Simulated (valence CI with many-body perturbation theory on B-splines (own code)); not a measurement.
## Hyperfine factors and g values of Pa²⁸⁺

Computed by relativistic CI+MBPT: three valence electrons over a frozen Dirac-Fock core [Kr] 4d10 4f14, radial functions for each j: 11 s, 11 p, 9 d, 7 f, 5 g, 2 h, 1 i, with the one-electron correlation potential Σ1, the two-electron term Σ2, the three-electron term Σ3, Breit, model QED; selected CI, second order for the rest (own B-spline code, finite nucleus).

The last digits are not significant, and no measured levels were compared; by estimate large intervals hold to a few tenths of a per cent, small ones and those within an open d or f shell to about a per cent. The list stops below the first excitations out of the core.

A/g_I is the dipole constant over the nuclear g factor μ/I (μ in nuclear magnetons, uniformly magnetised nucleus), B/Q the quadrupole constant per barn. Both hold the static response of the core; the bare values leave it out. Large factors of s and p1/2 electrons are usually good to 5 to 10 %; those of open d and f shells near neutrality can be off by tens of per cent, and small factors of p3/2, d and f electrons come from cancelling terms and can be off by a factor of two or in sign, in half-filled shells by more. B is blank for J = 1/2, where it vanishes, and for nearly pure S terms. Energies count from the lowest level.

Levels are named by their leading jj configuration (3d3/2^4 stands for four electrons in 3d with j = 3/2), which in mixed levels can hold well under half, so a name can repeat and another be missing. Letters in brackets count levels of one name in rising energy.

```csv
Level,E (cm⁻¹),g,A/g_I (MHz),A/g_I bare,B/Q (MHz/b),B/Q bare
(5s^2 5p1/2) J=1/2,0,0.662,396000,380000,,
(5s 5p1/2^2) J=1/2,521770,2.168,1170000,1120000,,
(5s^2 5p3/2) J=3/2,529780,1.332,29000,26500,64200,60700
(5s 5p1/2 5p3/2) J=3/2 [a],988240,1.654,261000,249000,52600,49700
(5s 5p1/2 5p3/2) J=5/2,1029100,1.357,333000,319000,44000,41600
(5s 5p1/2 5p3/2) J=3/2 [b],1082700,0.992,1230,321,42100,39900
(5s 5p1/2 5p3/2) J=1/2,1090200,1.247,-447000,-430000,,
```

Take the isotope of mass number 231, with I = 3/2, μ = 1.99 μN and Q = -1.72 b. What is the hyperfine structure of (5s 5p1/2 5p3/2) J=5/2?

From the table A = 442000 MHz, B = -75800 MHz. Shifts from the centre of gravity in MHz: F = 1: -2370000, F = 2: -1430000, F = 3: -68800, F = 4: 1640000.

The run behind this took 82 s of wall time on one thread of Arm Neoverse V1. The host was shared, so the time is rough.
